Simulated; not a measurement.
Reactions of `[SiH3][InH2]`.

Isolated molecules relaxed with PBE0-D4/def2-TZVP; ΔE leaves out vibrations. CCSD(T)/CBS adds triple-zeta CCSD(T) − MP2 to the extrapolated MP2 energy (def2 sets, frozen cores). This one scheme is used for every species. DFT in def2-TZVPP. B3LYP here is the variant with VWN-RPA as its local correlation; programs differ in this. No spin–orbit coupling; open shells (•) take unrestricted orbitals. def2 core potentials past Kr. For Ge, In, Sn outer-core shells are correlated without core-valence functions, which leaves a few kJ/mol of doubt a bond. Scalar relativity is left out up to krypton. One conformer a species, not always the lowest. Close contacts that the SMILES don't draw, and that count in the energies: H···Al 2.00 Å in `C[SiH]([AlH2])N[SiH3]`.

| reaction | B2PLYP (kJ/mol) | B3LYP-D4 (kJ/mol) | CCSD(T)/CBS(def2) (kJ/mol) |
| --- | --- | --- | --- |
| `[SiH3][InH2]` + `FC[CH](Cl)[GeH3]` → `F[CH2][InH][SiH3]` + `Cl[CH2][GeH3]` | 7 | 9 | 11 |
| `[SiH3][InH2]` → `[InH2]`• + `[SiH3]`• | 258 | 255 | 281 |
| `[SiH3][InH2]` + `[SH][SnH3]` → `[SiH3][S][SnH3]` + `[InH3]` | -29 | -31 | -33 |
| `[SiH3][InH2]` + `C[SiH](N)[AlH2]` → `C[SiH]([AlH2])N[SiH3]` + `[InH3]` | -38 | -42 | -42 |
| `[SiH3][InH2]` + NH₃ → `[NH2][InH2]` + SiH₄ | 2 | 7 | 4 |
| `[SiH3][InH2]` + `CC(C)(C)N` → `CC(C)(C)[NH][InH2]` + SiH₄ | 4 | 5 | -3 |

Largest T1 diagnostic: 0.018, for `[InH2]`•.

Wall-clock times of runs on species here (3 to 18 atoms): PBE0-D4/def2-TZVPP single point (16 runs), 0.45 to 6.5 s each on 2 to 4 threads, plus one NVIDIA H100 GPU for 2 of the runs; PBE0-D4/def2-TZVP vibrational analysis (11 runs), 7.5 s to 5.1 min each on 2 to 4 threads. They ran on various AMD EPYC and Arm Neoverse processors (where recorded). Some hosts and some GPUs were shared with other jobs. The program was a development build.
